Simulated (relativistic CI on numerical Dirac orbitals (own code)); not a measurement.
Sg96+: computed level list

Computed by Dirac-Coulomb-Breit CI, KLI orbitals optimised for each configuration, QED by a radiative potential, unscaled Slater integrals (own radial code, finite nucleus).

CI space (outside the closed core 1s2): 2s²2p⁶, 2s²2p⁵3s, 2s²2p⁵3p, 2s²2p⁵3d, 2s2p⁶3s, 2s2p⁶3p, 2s²2p⁵4s, 2s²2p⁵4p, 2s2p⁶3d, 2s²2p⁵4d, 2s²2p⁴3s², 2s²2p⁵4f, 2s²2p⁴3s3p, 2s²2p⁵5s, 2s²2p⁴3s3d, 2s²2p⁵5p, 2s²2p⁴3p², 2s²2p⁵5d, 2s²2p⁵5f, 2s²2p⁵5g, 2s²2p⁴3p3d, 2s2p⁵3s², 2s²2p⁴3d², 2s2p⁶4s, 2s2p⁶4p, 2s2p⁵3s3p, 2s2p⁶4d, 2s2p⁶4f, 2s2p⁵3s3d, 2s2p⁵3p², 2s2p⁵3p3d, 2s2p⁶5s, 2s2p⁶5p, 2s2p⁶5d, 2s2p⁶5f, 2s2p⁶5g. Levels of other configurations are missing.

```csv
No.,Configuration,Term,J,E (eV),%,Lifetime (s),jj configuration (%)
1,2s²2p⁶,¹S,0,0.0,100,,closed (100)
2,2s²2p⁵3s,³P°,2,16656.0,100,7.97e-12,2p3/2^3 3s (100)
3,2s²2p⁵3s,¹P°,1,16671.4,67,9.64e-16,2p3/2^3 3s (100)
4,2s²2p⁵3p,³D,2,16925.2,50,1.30e-13,2p3/2^3 3p1/2 (100)
5,2s²2p⁵3p,³P,1,16926.8,50,5.79e-13,2p3/2^3 3p1/2 (100)
6,2s²2p⁵3p,³D,3,19215.4,100,1.35e-14,2p3/2^3 3p3/2 (100)
7,2s²2p⁵3p,¹P,1,19217.6,56,1.36e-14,2p3/2^3 3p3/2 (100)
8,2s²2p⁵3p,³P,2,19239.0,67,1.19e-14,2p3/2^3 3p3/2 (100)
9,2s²2p⁵3p,¹S,0,19337.0,65,1.18e-14,2p3/2^3 3p3/2 (100)
10,2s²2p⁵3d,³P°,0,19469.9,100,1.89e-14,2p3/2^3 3d3/2 (100)
11,2s²2p⁵3d,³F°,3,19476.3,53,1.87e-14,2p3/2^3 3d3/2 (100)
12,2s²2p⁵3d,³P°,1,19482.9,58,1.01e-15,2p3/2^3 3d3/2 (100)
13,2s²2p⁵3d,³D°,2,19494.8,54,1.83e-14,2p3/2^3 3d3/2 (100)
14,2s²2p⁵3d,³F°,4,19920.8,100,6.51e-13,2p3/2^3 3d5/2 (100)
15,2s²2p⁵3d,¹D°,2,19935.0,47,2.39e-13,2p3/2^3 3d5/2 (100)
16,2s²2p⁵3d,³D°,3,19949.9,71,6.21e-13,2p3/2^3 3d5/2 (100)
17,2s²2p⁵3d,¹P°,1,19990.4,62,8.00e-17,2p3/2^3 3d5/2 (100)
18,2s²2p⁵3s,³P°,0,24767.6,100,1.98e-13,2p1/2 2p3/2^4 3s (100)
19,2s²2p⁵3s,³P°,1,24769.3,66,4.20e-15,2p1/2 2p3/2^4 3s (100)
20,2s²2p⁵4s,³P°,2,24935.3,100,2.08e-15,2p3/2^3 4s (100)
21,2s²2p⁵4s,¹P°,1,24940.4,67,1.12e-15,2p3/2^3 4s (100)
22,2s²2p⁵3p,³D,1,25017.7,74,1.99e-13,2p1/2 2p3/2^4 3p1/2 (100)
23,2s²2p⁵4p,³D,2,25043.3,50,1.74e-15,2p3/2^3 4p1/2 (100)
24,2s²2p⁵4p,³P,1,25044.0,50,1.71e-15,2p3/2^3 4p1/2 (100)
25,2s²2p⁵3p,³P,0,25120.0,65,7.63e-14,2p1/2 2p3/2^4 3p1/2 (99)
26,2s2p⁶3s,³S,1,25633.8,100,1.02e-15,2s 3s (100)
27,2s2p⁶3s,¹S,0,25705.8,99,1.11e-15,2s 3s (99)
28,2s2p⁶3p,³P°,1,25904.0,67,2.76e-16,2s 3p1/2 (100)
29,2s2p⁶3p,³P°,0,25909.4,100,9.69e-16,2s 3p1/2 (100)
30,2s²2p⁵4p,³D,3,25980.0,100,5.96e-15,2p3/2^3 4p3/2 (100)
```

Energies count from the lowest computed level; ° marks odd parity; lifetimes are radiative, by E1, M1, E2, M2 decay to levels of this space only. Filled j subshells are mostly left out of the jj labels.

The mean weight of the leading LS term, summed over parents, in these 30 levels is 75 %, and that of the leading jj configuration (from the same eigenvectors) 100 %, so jj coupling describes them better and the LS labels are nominal.

At this charge energies of transitions that change n are usually good to better than 1 %, and those within a shell (Δn = 0) to a few per cent.

LS names give the leading component of a level, which can be under half, so a name can repeat, a term be missing and a line seem to break the LS rules.

The calculation behind this took 1.9 s of wall time on one thread (processor not recorded).
